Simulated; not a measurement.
Results of a calculation; reference values are marked as such.
The table gives one normalised radial function P(r) = r R(r) (large component) of Th+ in [Rn] 6d1 7s1.5 7p0.5 (r in bohr). Code: a radial shooting solver on a logarithmic mesh with Libxc functionals. Model: Dirac Kohn-Sham, RPBE, spin-unpolarised, spherical densities, finite nucleus; open shells are shared between the two j in proportion to 2j + 1; Fermi nuclear charge, rms radius 5.7848 fm.

| r | P |
|---|---|
| 0.001485 | 0.0048 |
| 0.002062 | 0.0067 |
| 0.002839 | 0.0093 |
| 0.003941 | 0.0131 |
| 0.005471 | 0.0186 |
| 0.007595 | 0.0263 |
| 0.01046 | 0.0360 |
| 0.01452 | 0.0475 |
| 0.02016 | 0.0574 |
| 0.02776 | 0.0593 |
| 0.03853 | 0.0435 |
| 0.05349 | 0.0024 |
| 0.07366 | -0.0524 |
| 0.1023 | -0.0833 |
| 0.142 | -0.0373 |
| 0.1971 | 0.0707 |
| 0.2714 | 0.1138 |
| 0.3767 | -0.0059 |
| 0.5229 | -0.1605 |
| 0.7202 | -0.1061 |
| 0.9997 | 0.1467 |
| 1.388 | 0.2745 |
| 1.911 | 0.0713 |
| 2.653 | -0.3140 |
| 3.683 | -0.5486 |
| 5.113 | -0.4656 |
| 7.041 | -0.2355 |
| 9.774 | -0.0614 |
| 13.57 | -0.0067 |

Which n and l does it have? It may be an empty orbital.

Answer. n = 7, l = 1: the number of nodes gives n - l - 1 = 5, the rise at small r points to l (for j = l - 1/2 the large component starts outside the nucleus as r^gamma with gamma = sqrt(l^2 - (Z/c)^2) = 0.75 and the r^(l+1) term takes over further out; the orbital of l - 1 with the same j starts with the same power, but with a larger coefficient, and does not steepen), and the extent must fit the shell. The curve is that of 7p1/2; the two j differ most near the nucleus, where j = l - 1/2 has the larger amplitude, and in heavy atoms j = l - 1/2 is also the more compact. 7p1/2: eigenvalue -6.925 eV, 5 radial nodes at r = 0.0543, 0.160, 0.373, 0.836, 2.04 bohr, <r> = 4.47 bohr, 90 % of the charge inside 6.46 bohr.

Timing: the run behind this took 0.2 s (wall time) on one thread (processor not recorded).
